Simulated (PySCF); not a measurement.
Structure problem from calculated spectra and properties.

Formula: C8H11Bi.

| Item | Value |
| --- | --- |
| Dipole | 0.32 D [B3LYP/def2-SVPD] |
| Triplet | lowest triplet excitation (Tamm–Dancoff): 4.09 eV [TDA B3LYP/def2-SVPD] |
| UV, first state | lowest singlet excitation: 5.06 eV (245 nm, f = 0.023) [TDDFT B3LYP/def2-SVPD] |
| 1H NMR | chemical shifts (computed TMS as zero) by class: 7.76 (2 H), 7.41 (2 H), 7.41 (1 H), 0.76 (6 H) ppm [GIAO PBE0/pcSseg-1 (def2-TZVP on Bi)] |
| 13C NMR | chemical shifts (computed TMS as zero) by class: 157.8 (1 C), 140.1 (2 C), 133.7 (1 C), 133.7 (2 C), 9.9 (2 C) ppm [GIAO PBE0/pcSseg-1 (def2-TZVP on Bi)] |
| Polarisability | 147.4 au [B3LYP/def2-SVPD] |
| Rotational structure | rotational constants A, B, C: 2.058, 0.512, 0.478 GHz [PBE0-D3(BJ)/def2-SVP] |

Gas-phase values; electronic properties from PySCF, density fitting. Levels stand in brackets. Isolated species at its PBE0-D3(BJ)/def2-SVP geometry (one conformer only). Atoms past krypton carry effective core potentials; spin–orbit coupling is left out. NMR classes are plain means over equivalent atoms (diastereotopic ones count apart unless rotation or inversion swaps them), as if these changed places fast.

Question: What is the compound? Reason from the data.

Answer: 8 carbons fall into 5 classes; from least to most shielded: carbon bonded to Bi and 2 C (157.8 ppm), carbon bonded to 2 C and H (140.1 ppm, 2 C, up to 2.9 ppm apart in this geometry), carbon bonded to 2 C and H (133.7 ppm), carbon bonded to 2 C and H (133.7 ppm, 2 C), carbon bonded to Bi and 3 H (9.9 ppm, 2 C). Hydrogen classes from least to most shielded: 2 H on 2 like atoms (carbon bonded to 2 C and H) (7.76 ppm), 2 H on 2 like atoms (carbon bonded to 2 C and H) (7.41 ppm), 1 H on a carbon bonded to 2 C and H (7.41 ppm), 6 H on 2 like atoms (carbon bonded to Bi and 3 H) (0.76 ppm). By its constants the optimised geometry is an asymmetric top. Structure: BiMe2Ph, `[CH3][Bi]([CH3])[c]1ccccc1`. The assignments are read from this structure; whether some other isomer fits the data as well wasn't checked. NMR values of atoms bound to Bi lack the spin–orbit term that these neighbours bring.

Wall time of the runs with 20 atoms in the input: PBE0/pcSseg-1 Bi:def2-TZVP NMR shielding, 66 s; TDDFT B3LYP/def2-SVPD, 1.8 min; PBE0-D3(BJ)/def2-SVP geometry optimisation, 6 min. They ran on one thread of Arm Neoverse V1. The times give a sense of scale, and aren't a controlled comparison. The hosts were shared with other jobs, which can slow a run.
